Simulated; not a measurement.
```yaml
crystal:
  periodic: [false, false, false]
  atoms:
    - {symbol: Ge, position_ang: [1.173101, -0.954627, -1.698319]}
    - {symbol: Ge, position_ang: [-0.850688, 0.713941, 1.750929]}
    - {symbol: Ge, position_ang: [-0.637361, 1.095258, -0.905127]}
    - {symbol: C, position_ang: [1.491789, 0.110650, -0.071654]}
    - {symbol: C, position_ang: [0.986630, 0.794869, 0.989354]}
    - {symbol: C, position_ang: [-1.336293, -0.535345, 0.427217]}
    - {symbol: C, position_ang: [-0.703097, -1.067215, -0.580814]}
basis:
  gaussian: {orbitals: aug-cc-pVDZ}
total_charge: -1
magnetization: {spin_polarized: true, initial_magnetization: 1}
hamiltonian: {xc: {name: wPBEh}}
scf: {omitted_lower_state_checks: [starts]}
output: {forces: true}
```

```sh
$ dft run in.yaml --threads 4 --pin off --events-out ev --progress --plain --max-ram 4787MiB
```

It prints (some lines left out):

```
Functional definition: wPBEh
2191 factors; integrals over basis functions are off by at most 5.4e-4 eV
282 factors; integrals over basis functions are off by at most 4.0e-7 eV
mean field evaluation 1: about -173657.9181 eV, gradient 4.6e1 eV
mean field evaluation 2: about -173483.3563 eV, gradient 1.5e2 eV
mean field evaluation 4: about -173668.2423 eV, gradient 1.7e1 eV
mean field evaluation 8: about -173670.4376 eV, gradient 4.1e-1 eV
mean field evaluation 16: about -173670.4490 eV, gradient 5.1e-3 eV
mean field -173670.44898403 eV, -6382.2712821048 hartree, gradient 3.1e-5 eV, S^2 0.758273; 0 other end points of the search recorded, 0 dependent functions left out
reference -173670.44904074 eV, -6382.2712841889 hartree; 61, 60 occupied and 139, 140 virtual orbitals, 2191 factors
Total energy: -173670.44904074 eV, -6382.2712841889 hartree
Atom 0 at     1.173101    -0.954627    -1.698319 Å, force    -1.283558     0.458907     1.570741 eV/Å
Atom 1 at    -0.850688     0.713941     1.750929 Å, force     0.120161     1.193455     1.621076 eV/Å
Atom 2 at    -0.637361     1.095258    -0.905127 Å, force     1.049503    -0.455314     0.528483 eV/Å
Atom 3 at     1.491789     0.110650    -0.071654 Å, force    -0.853010     2.194759     1.853728 eV/Å
Atom 4 at     0.986630     0.794869     0.989354 Å, force     1.616008    -1.315275    -2.883568 eV/Å
Atom 5 at    -1.336293    -0.535345     0.427217 Å, force    -0.581335    -1.239005    -1.504269 eV/Å
Atom 6 at    -0.703097    -1.067215    -0.580814 Å, force    -0.067770    -0.837528    -1.186192 eV/Å
Dipole moment:    -0.065567     0.044383    -0.499424 e Å
Checks for a lower state left out: starts
```

Hardware: 4 threads of Arm Neoverse V2 on a shared host. Wall time 27 s, peak host memory 1.6 GiB.

The dipole of an ion depends on the origin.
